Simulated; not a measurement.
Input file for `[CH3][Ga]([F])[SH]`:

```yaml
crystal:
  periodic: [false, false, false]
  atoms:
    - {symbol: C, position_ang: [0.137247, 0.895125, -0.820661]}
    - {symbol: Ga, position_ang: [0.301112, -0.259522, 0.737680]}
    - {symbol: F, position_ang: [1.478346, 0.170607, 1.972141]}
    - {symbol: S, position_ang: [-0.758626, -2.097830, 1.284308]}
    - {symbol: H, position_ang: [-0.118843, 1.905098, -0.495710]}
    - {symbol: H, position_ang: [-0.626382, 0.534081, -1.508791]}
    - {symbol: H, position_ang: [1.096855, 0.939245, -1.338854]}
    - {symbol: H, position_ang: [-1.509708, -2.086803, 0.169877]}
basis:
  gaussian: {orbitals: def2-SVP}
correlation: {method: ccsd_t}
```

```sh
$ dft run in.yaml --threads 4 --pin off --events-out ev --progress --plain
```

The program prints (abridged):

```
Functional definition: HF
961 factors; integrals over basis functions are off by at most 1.1e-3 eV
mean field evaluation 1: about -66937.7542 eV, gradient 3.6e1 eV
mean field evaluation 2: about -66937.7863 eV, gradient 3.6e1 eV
mean field evaluation 4: about -66940.6656 eV, gradient 3.1e0 eV
mean field evaluation 8: about -66940.7052 eV, gradient 2.2e-4 eV
mean field -66940.70521784 eV, -2460.0255427158 hartree, gradient 6.6e-7 eV, S^2 0.000000; 0 other end points of the search recorded, 0 dependent functions left out
16 core orbitals not correlated: weight in the atoms' cores, before any rotation towards them, 1.000 or more for the frozen orbitals, at most 0.000 for the correlated occupied ones
reference -66940.70521784 eV, -2460.0255427158 hartree; 17, 17 occupied and 65, 65 virtual orbitals, 961 factors
second order -18.35299545 eV of doubles, -0.00000000 eV of singles
cycle   1  -18.38075491 eV  change   -2.8e-2 eV  update   1.1e-1
cycle   2  -18.89832214 eV  change   -5.2e-1 eV  update   3.3e-2
cycle   3  -19.01083769 eV  change   -1.1e-1 eV  update   1.8e-2
cycle   4  -19.00522807 eV  change    5.6e-3 eV  update   4.1e-3
cycle   5  -19.00296010 eV  change    2.3e-3 eV  update   1.9e-3
cycle   6  -19.00270839 eV  change    2.5e-4 eV  update   5.2e-4
cycle   7  -19.00251818 eV  change    1.9e-4 eV  update   1.9e-4
cycle   8  -19.00250477 eV  change    1.3e-5 eV  update   5.6e-5
cycle   9  -19.00251545 eV  change   -1.1e-5 eV  update   2.3e-5
perturbative correction -0.51171761 eV, -0.0188052753 hartree
Total energy: -66960.21945089 eV, -2460.7426775535 hartree
```

Hardware: 4 threads of a server CPU on a shared host. Wall time 4.1 s, peak host memory 0.38 GiB.

Correlation energy per correlated electron: -0.574 eV. T1 diagnostic: 0.0128.
